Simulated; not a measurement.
U2+, 90 electrons, occupied as [Rn] 5f4. Calculated with a radial shooting solver on a logarithmic mesh with Libxc functionals: Dirac Kohn-Sham, PBE, spin-unpolarised, spherical densities, finite nucleus; open shells are shared between the two j in proportion to 2j + 1; Fermi nuclear charge, rms radius 5.8571 fm.

Spin-orbit splittings of the eigenvalues, e(l+1/2) - e(l-1/2), with zeta = 2 splitting/(2l+1) and mean radii in bohr:

| shell | occ. | splitting (eV) | zeta (eV) | <r> j=l-1/2 | <r> j=l+1/2 |
|---|---|---|---|---|---|
| 2p | 6 | 3827 | 2551 | 0.04577 | 0.05599 |
| 3p | 6 | 881.6 | 587.8 | 0.1382 | 0.1566 |
| 3d | 10 | 179.0 | 71.58 | 0.1351 | 0.1405 |
| 4p | 6 | 229.8 | 153.2 | 0.3183 | 0.3548 |
| 4d | 10 | 42.28 | 16.91 | 0.3516 | 0.3626 |
| 4f | 14 | 11.01 | 3.147 | 0.3521 | 0.3575 |
| 5p | 6 | 54.22 | 36.14 | 0.6954 | 0.7748 |
| 5d | 10 | 8.008 | 3.203 | 0.8705 | 0.8991 |
| 5f | 4 | 0.7726 | 0.2208 | 1.521 | 1.574 |
| 6p | 6 | 8.530 | 5.687 | 1.670 | 1.908 |

The run behind this took 0.18 s of wall time on one thread of AMD EPYC 7R43. The host was shared with other jobs.
